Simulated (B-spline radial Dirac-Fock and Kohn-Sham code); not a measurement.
## Relativistic shifts of the levels of Po⁶⁺

System: polonium as Po⁶⁺ in the configuration [Xe] 4f14 5d10.

Both columns are ΔSCF binding energies of the configuration average from a radial B-spline solver: non-relativistic Hartree-Fock with a point nucleus, and Dirac-Fock with a finite nucleus and the Coulomb interaction alone, averaged over the two j levels with weights 2j+1.

```tsv
shell	Hartree-Fock (eV)	Dirac-Fock (eV)	shift (eV)	shift (%)
1s	83686.3	93713.2	+10026.88	+11.98
2s	14366.3	17086.0	+2719.66	+18.93
2p	13827.2	14752.2	+924.95	+6.69
3s	3568.4	4256.9	+688.51	+19.29
3p	3310.7	3573.1	+262.35	+7.92
3d	2834.9	2811.9	-22.97	-0.81
4s	899.9	1079.1	+179.15	+19.91
4p	784.6	849.4	+64.84	+8.26
4d	572.5	565.1	-7.38	-1.29
4f	281.5	260.2	-21.31	-7.57
5s	225.5	263.1	+37.54	+16.65
5p	183.4	194.9	+11.44	+6.23
5d	111.5	109.2	-2.26	-2.02
```

Relativity binds 1s, 2s, 2p, 3s, 3p, 4s, 4p, 5s, 5p more strongly, among those listed most of all 4s in relative terms, and 3d, 4d, 4f, 5d more weakly, because the contracted s and p shells screen the nucleus better.

Values without a named source are computed, but for edge energies of neutral atoms, which are taken from tables.
